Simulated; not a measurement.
Program: an electronic-structure code. Geometries: PBE0-D4/def2-TZVP. ΔE: electronic, gas phase. CCSD(T)/CBS adds triple-zeta CCSD(T) − MP2 to the extrapolated MP2 energy (def2 sets, frozen cores). For Br outer-core shells are correlated without core-valence functions, which leaves a few kJ/mol of doubt a bond. Scalar relativity is left out up to krypton. Each species was taken in one conformer, which may not be the lowest.

Consider the redistribution: `[AlH2][BH][Al]([Cl])[Br]` + `OCO[SiH3]` → `[SiH3][O][Al]([Cl])[Br]` + `OC[BH][AlH2]`.

```tsv
species	CCSD/def2-TZVPP energy (Eh)
`[AlH2][BH][Al]([Cl])[Br]`	-3543.07008
`OCO[SiH3]`	-480.95118
`[SiH3][O][Al]([Cl])[Br]`	-3640.63624
`OC[BH][AlH2]`	-383.46296
```

Question: Work out ΔE.

Answer: ΔE = (-3640.63624) + (-383.46296) − (-3543.07008) − (-480.95118) = -0.07794 Eh = -48.9 kcal/mol. CCSD(T)/CBS gives -49.2 kcal/mol.

Largest T1 diagnostic among the species: 0.011.

From r2SCAN to r2SCAN0 (25 % exact exchange), in def2-TZVPP and without D4, ΔE moves by −0.8 kcal/mol. Leaving LDA and LC-ωPBE aside and taking each functional with its dispersion term where it has one, the values, not all of them listed here, spread over 6.4 kcal/mol, from BHLYP-D4 to revPBE-D4. At CCSD(T), def2-SVP lies +4.4 kcal/mol from the extrapolated value and def2-TZVPP +1.0 kcal/mol.

Wall-clock times of runs on species here (8 to 10 atoms): revPBE-D4/def2-TZVPP single point (4 runs), 0.85 to 2.6 s each; PBE0-D4/def2-TZVP vibrational analysis (4 runs), 59 s to 2.5 min each. They ran on 2 to 4 threads of various AMD EPYC and Arm Neoverse processors (where recorded). Some hosts were shared, so the times are rough. The program was a development build.
